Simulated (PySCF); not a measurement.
Constitutional and geometric isomers with formula C3H8Si2. Isolated molecules, 0 K electronic values unless said otherwise. One relaxed conformer stands for each flexible species; it need not be the lowest. Strings in code marks are SMILES.

The T1 excitation (TDA) from two functionals at the same geometries (B3LYP-D3(BJ)/def2-TZVP), both in PySCF: PBE-D3(BJ)/def2-TZVP and ωB97X-D3(BJ)/def2-TZVP. Excitations are Tamm–Dancoff values on a coarser integration grid. The basis has no diffuse functions, so Rydberg states are missing or too high.

```tsv
species	ωB97X-D3(BJ)/def2-TZVP (eV)
`CC1[Si@H](C=1)[SiH3]`	4.89
`C[SiH2]C=C=[SiH2]`	2.54
`[SiH2]=C=CC[SiH3]`	2.72
```

Question: What does PBE-D3(BJ)/def2-TZVP give for each?

Answer: 
- `CC1[Si@H](C=1)[SiH3]`: 4.42
- `C[SiH2]C=C=[SiH2]`: 2.47
- `[SiH2]=C=CC[SiH3]`: 2.60
Over these rows, drawn at random from the members with no instability flagged (it was tested for open shells, ions and some series alone), PBE minus ωB97X-D3(BJ): mean -0.21 eV, from -0.47 eV to -0.07 eV.
